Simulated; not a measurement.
Reactions of GaGeH10NSi2, SMILES `[GaH2][NH][SiH2][SiH2][GeH3]`.

Isolated molecules relaxed with PBE0-D4/def2-TZVP; ΔE leaves out vibrations. CBS: MP2 limit from def2 TZ/QZ plus the TZ coupled-cluster correction, frozen cores. This one scheme is used for every species. For Ga, Ge outer-core shells are correlated without core-valence functions, which leaves a few kJ/mol of doubt a bond. Scalar relativity is left out up to krypton. Each species was taken in one conformer, which may not be the lowest. Close contacts that the SMILES don't draw, and that count in the energies: Ga···O 2.21 Å in `OB[NH][GaH2]`.

| reaction | HF/CBS(def2) (eV) |
| --- | --- |
| `[GaH2][NH][SiH2][SiH2][GeH3]` + `OBS` → `S[SiH2][SiH2][GeH3]` + `OB[NH][GaH2]` | -0.48 |
| `[GaH2][NH][SiH2][SiH2][GeH3]` + `C[SiH3]` → `[SiH3][SiH2][SiH2][GeH3]` + `C[NH][GaH2]` | 1.26 |
| `[GaH2][NH][SiH2][SiH2][GeH3]` + `[BH2][GeH2][SiH3]` → `[SiH3][GeH2][SiH2][SiH2][GeH3]` + `B[NH][GaH2]` | -1.25 |
| `[GaH2][NH][SiH2][SiH2][GeH3]` + `BO` → `[SiH3][SiH2][GeH3]` + `OB[NH][GaH2]` | -0.69 |
| `[GaH2][NH][SiH2][SiH2][GeH3]` + `BO` → `O[SiH2][SiH2][GeH3]` + `B[NH][GaH2]` | -0.44 |

Question: Give the CCSD(T)/CBS values in the same order. (An estimate is asked.)

Answer: The calculation gave: -0.31, 1.31, -1.19, -0.48, -0.13 eV.

Largest T1 diagnostic: 0.015, for `C[NH][GaH2]`.

Wall times of runs on species here: PBE0-D4/def2-TZVP vibrational analysis (10 runs), 13 s to 3 min each. They ran on 2 to 8 threads of various AMD EPYC, Arm Neoverse and Intel Xeon processors (where recorded), plus one NVIDIA H100 GPU for one of the runs. Some shared hosts and GPUs; development build.
